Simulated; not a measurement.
Species: Ir4+. Configuration: [Xe] 4f14 5d5. All-electron calculation, Dirac Kohn-Sham, PW91, spin-unpolarised, spherical densities, finite nucleus; open shells are shared between the two j in proportion to 2j + 1; Fermi nuclear charge, rms radius 5.4032 fm. Program: a radial shooting solver on a logarithmic mesh with Libxc functionals.

X-ray form factor f0, the Fourier transform of the density (f0(0) = 73):

| sin(theta)/lambda (1/angstrom) | f0 (electrons) |
|---|---|
| 0.05 | 72.396 |
| 0.1 | 70.675 |
| 0.15 | 68.070 |
| 0.2 | 64.891 |
| 0.25 | 61.434 |
| 0.3 | 57.936 |
| 0.4 | 51.375 |
| 0.5 | 45.727 |
| 0.6 | 40.948 |
| 0.8 | 33.268 |
| 1 | 27.327 |
| 1.25 | 21.899 |
| 1.5 | 18.343 |
| 2 | 14.419 |

Run time: the run behind this took 0.22 s of wall time on one thread (processor not recorded).
